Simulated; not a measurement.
Reactions of BFH₄O₂Si (`OB(O)[SiH2]F`).

Isolated molecules relaxed with PBE0-D4/def2-TZVP; ΔE leaves out vibrations. CCSD(T)/CBS is the MP2 limit (def2-TZVPP, def2-QZVPP) plus CCSD(T) − MP2 in def2-TZVPP, frozen cores. This one scheme is used for every species, atoms too. DFT in def2-TZVPP. No spin–orbit coupling; open shells (•) take unrestricted orbitals. Spin–orbit coupling would lower the free atoms: a little for B, F, O, Si. Elements past krypton have def2 core potentials. Bonds to Br, Te are less sure, by a few kJ/mol each and by 10 to 20 or more in all where they break to atoms, as the def2 sets lack core-valence functions. Scalar relativity is left out up to krypton. One conformer a species, not always the lowest.

| reaction | HF/CBS(def2) (kJ/mol) | PBE0-D4 (kJ/mol) | r2SCAN-D4 (kJ/mol) | CCSD/CBS(def2) (kJ/mol) | CCSD(T)/CBS(def2) (kJ/mol) |
| --- | --- | --- | --- | --- | --- |
| `OB(O)[SiH2]F` + `ClCBr` → `F[SiH2]C(Cl)Br` + `OBO` | -26 | -25 | -30 | -33 | -34 |
| `OB(O)[SiH2]F` + `O[SiH2][SiH3]` → `F[SiH2]O[SiH2][SiH3]` + `OBO` | -190 | -150 | -160 | -169 | -166 |
| `OB(O)[SiH2]F` + `O=CO[SiH3]` → `O=C(O[SiH3])[SiH2]F` + `OBO` | -18 | -13 | -18 | -18 | -19 |
| `OB(O)[SiH2]F` + `CCO` → `CCOB(O)O` + `F[SiH3]` | -181 | -146 | -155 | -159 | -156 |
| `OB(O)[SiH2]F` + `OB(O)O` → `OB(O)OB(O)O` + `F[SiH3]` | -165 | -133 | -141 | -145 | -143 |
| `OB(O)[SiH2]F` → B• + F• + 4 H• + 2 O• + Si• | 2604 | 3510 | 3553 | 3496 | 3548 |
| `OB(O)[SiH2]F` + `CC(C)[TeH]` → `CC(C)[Te]B(O)O` + `F[SiH3]` | -65 | -64 | -68 | -70 | -72 |
| `OB(O)[SiH2]F` + `C#CO` → `C#CO[SiH2]F` + `OBO` | -161 | -123 | -134 | -142 | -140 |
| `OB(O)[SiH2]F` + `C[SiH2]O` → `C[SiH2]O[SiH2]F` + `OBO` | -194 | -153 | -163 | -171 | -168 |
| `OB(O)[SiH2]F` + `[CH3][Al]([CH3])[OH]` → `[CH3][Al]([CH3])[O]B(O)O` + `F[SiH3]` | -190 | -152 | -159 | -164 | -160 |

Largest T1 diagnostic: 0.016, for `O=CO[SiH3]`.

Wall-clock times of runs on species here (5 to 16 atoms): PBE0-D4/def2-TZVPP single point (21 runs), 0.45 to 11 s each on 2 to 4 threads, plus one NVIDIA H100 GPU for 3 of the runs; PBE0-D4/def2-TZVP vibrational analysis (14 runs), 7.5 s to 4.7 min each on 2 to 4 threads, plus one NVIDIA H100 GPU for one of the runs. They ran on various AMD EPYC, Arm Neoverse and Intel Xeon processors (where recorded). Some hosts and some GPUs were shared with other jobs. The program was a development build.
